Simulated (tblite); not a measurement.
C11H10OS3.
Numbering: `[CH3:1][S:2][c:3]1[cH:4][cH:5][c:6](-[c:7]2[cH:8][cH:9][c:10]([C:11]([CH3:12])=[O:13])[s:14]2)[s:15]1` (hydrogens: H16, H17, H18 on C1; H19 on C4; H20 on C5; H21 on C8; H22 on C9; H23, H24, H25 on C12)

Computed geometry: GFN2-xTB, gas phase.

Question: Give the optimised bond lengths and angles.

Answer: 
```csv
bond,length (Å)
C1–S2,1.814
S2–C3,1.743
C3–C4,1.371
C4–C5,1.400
C5–C6,1.375
C6–C7,1.424
C7–C8,1.381
C8–C9,1.394
C9–C10,1.377
C10–C11,1.457
C11–C12,1.509
C11=O13,1.214
C10–S14,1.737
C6–S15,1.744
C3–S15,1.734
C7–S14,1.734
"C1–H16, C1–H17, C1–H18",1.086
C4–H19,1.074
C5–H20,1.074
C8–H21,1.074
C9–H22,1.075
"C12–H23, C12–H24, C12–H25",1.088
```

Bonds in one row agree within 0.01 Å and their mean is given. A selection of angles:
```csv
angle,degrees
C1–S2–C3,101.1
S2–C3–C4,125.3
S2–C3–S15,123.1
C4–C3–S15,111.6
C3–C4–C5,112.9
C4–C5–C6,113.7
C5–C6–C7,128.6
C5–C6–S15,110.7
C7–C6–S15,120.8
C6–C7–C8,127.8
C6–C7–S14,121.2
C8–C7–S14,110.9
C7–C8–C9,113.1
C8–C9–C10,113.7
C9–C10–C11,126.4
C9–C10–S14,110.7
C11–C10–S14,122.9
C10–C11–C12,115.7
C10–C11–O13,121.3
C12–C11–O13,123.0
C7–S14–C10,91.6
C3–S15–C6,91.2
```

Torsions: C1–S2–C3–C4 178° (antiperiplanar); C5–C6–C7–C8 0° (synperiplanar); C9–C10–C11–C12 178° (antiperiplanar). The mirror-image conformer, all signs reversed, is as good.

Of the pairs four or more bonds apart, S15···H18 is among the closest relative to their van der Waals radii: 2.87 Å, 96 % of the sum of Bondi's values. The 5-membered ring C7–C8–C9–C10–S14 has internal angles of 91.6° to 113.7°; it is planar, 0.00 Å rms from its mean plane, widest ring torsion 0°. The C–S distances run from 1.734 Å (C7–S14, aromatic) to 1.814 Å (C1–S2, drawn single), a spread of 0.080 Å. The C–C distances run from 1.371 Å (C3–C4, aromatic) to 1.509 Å (C11–C12, drawn single), a spread of 0.138 Å. The 5-membered ring C3–C4–C5–C6–S15 has internal angles of 91.2° to 113.7°; it is planar, 0.00 Å rms from its mean plane, widest ring torsion 0°.

Point group: near Cs, missed by 0.22 Å at most; the miss may be what the optimiser left on a soft mode. Its GFN2-xTB frequencies are all real (lowest 27 cm⁻¹). The numbers are those of one conformer. 2 starts were optimised and ended at 0.00 and 0.67 kcal/mol (GFN2-xTB); the lowest of these is shown.

Wall times with 25 atoms in the input: GFN2-xTB harmonic vibrations run, 4 s; GFN2-xTB geometry optimisation, 4.5 s. They ran on 4 threads of Arm Neoverse N1. This isn't a like-for-like benchmark. The hosts were shared with other jobs.
